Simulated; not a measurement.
`FC[SiH2][SnH3]` + `OB[SiH3]` → `FCOB[SiH3]` + `[SiH3][SnH3]`  (substitution at a C–Si bond)

Program: an electronic-structure code. Geometries: PBE0-D4/def2-TZVP. ΔE: electronic, gas phase. CCSD(T)/CBS is the MP2 limit (def2-TZVPP, def2-QZVPP) plus CCSD(T) − MP2 in def2-TZVPP, frozen cores. DFT in def2-TZVPP. B3LYP here is the variant with VWN-RPA as its local correlation; programs differ in this. def2 core potentials past Kr. For Sn outer-core shells are correlated without core-valence functions, which leaves a few kJ/mol of doubt a bond. Each species was taken in one conformer, which may not be the lowest.

`FC[SiH2][SnH3]`:

Cartesian coordinates in Å:
```
F -0.304 -1.833 1.284
C -1.286 -1.074 0.656
Si -0.637 0.680 0.311
Sn 1.634 0.539 -0.865
H -2.168 -1.056 1.304
H -1.562 -1.577 -0.276
H -0.521 1.434 1.588
H -1.642 1.364 -0.550
H 1.542 -0.543 -2.184
H 2.850 -0.005 0.199
H 2.095 2.070 -1.467
```

`OB[SiH3]`:

Cartesian coordinates in Å:
```
O 1.083 -1.427 -0.390
B 0.720 -0.128 -0.453
Si -0.947 0.489 0.520
H 1.886 -1.628 -0.881
H 1.399 0.642 -1.088
H -1.898 1.099 -0.455
H -0.589 1.554 1.501
H -1.654 -0.601 1.246
```

`FCOB[SiH3]`:

Z-matrix (Å, degrees):
```
C
O 1 1.391
F 1 1.366 2 109.6
H 1 1.091 2 107.9 3 -117.7
H 1 1.094 2 111.3 3 119.1
B 2 1.356 1 121.8 3 -70.4
Si 6 2.034 2 126.5 1 -1.4
H 6 1.200 2 114.0 1 177.7
H 7 1.490 6 108.0 2 107.5
H 7 1.490 6 115.5 2 -13.7
H 7 1.489 6 109.1 2 -135.7
```

`[SiH3][SnH3]`:

Z-matrix (Å, degrees):
```
Si
Sn 1 2.560
H 1 1.487 2 110.2
H 1 1.487 2 110.2 3 -120.0
H 1 1.487 2 110.2 3 120.0
H 2 1.708 1 110.8 3 179.5
H 2 1.708 1 110.8 3 -60.5
H 2 1.708 1 110.7 3 59.5
```

| level | ΔE (kcal/mol) | difference from CCSD(T)/CBS |
| --- | --- | --- |
| B3LYP-D4 | 7.2 | -0.8 |
| ωB97X-V | 6.4 | -1.6 |
| ωB97M-V | 7.4 | -0.6 |
| B2PLYP | 7.3 | -0.7 |
| PBE0 | 7.5 | -0.5 |
| B3LYP | 7.4 | -0.6 |
| MP2/def2-TZVPP | 7.8 | -0.2 |
| CCSD/def2-TZVPP | 6.7 | -1.3 |
| CCSD(T)/def2-TZVPP | 6.7 | -1.3 |
| SCS-MP2/def2-QZVPP | 7.8 | -0.2 |
| CCSD(T)/CBS | 8.0 | 0 |

Largest T1 diagnostic among the species: 0.014.

In def2-TZVPP, CCSD(T) changes the Hartree–Fock value by +2.4 kcal/mol (the triples alone add +0.0 kcal/mol) and MP2 changes it by +3.5 kcal/mol.

CCSD(T)/CBS has its own doubt, a few kJ/mol and more with outer-core shells, so smaller differences from it don't rank the levels.

Wall times of runs on species here (8 to 11 atoms): PBE0-D4/def2-TZVPP single point (4 runs), 1.9 to 4 s each; wB97X-V/def2-TZVPP single point (4 runs), 6.5 to 13 s each; B97M-V/def2-TZVPP single point (3 runs), 5 to 14 s each; MP2/def2-QZVPP single point (4 runs), 11 to 24 s each; PBE0-D4/def2-TZVP relaxation (4 runs), 19 to 61 s each; PBE0-D4/def2-TZVP vibrational analysis (3 runs), 57 s to 2.7 min each. They ran on 2 to 4 threads of various AMD EPYC and Arm Neoverse processors (where recorded). Some hosts were shared with other jobs. The program was a development build.
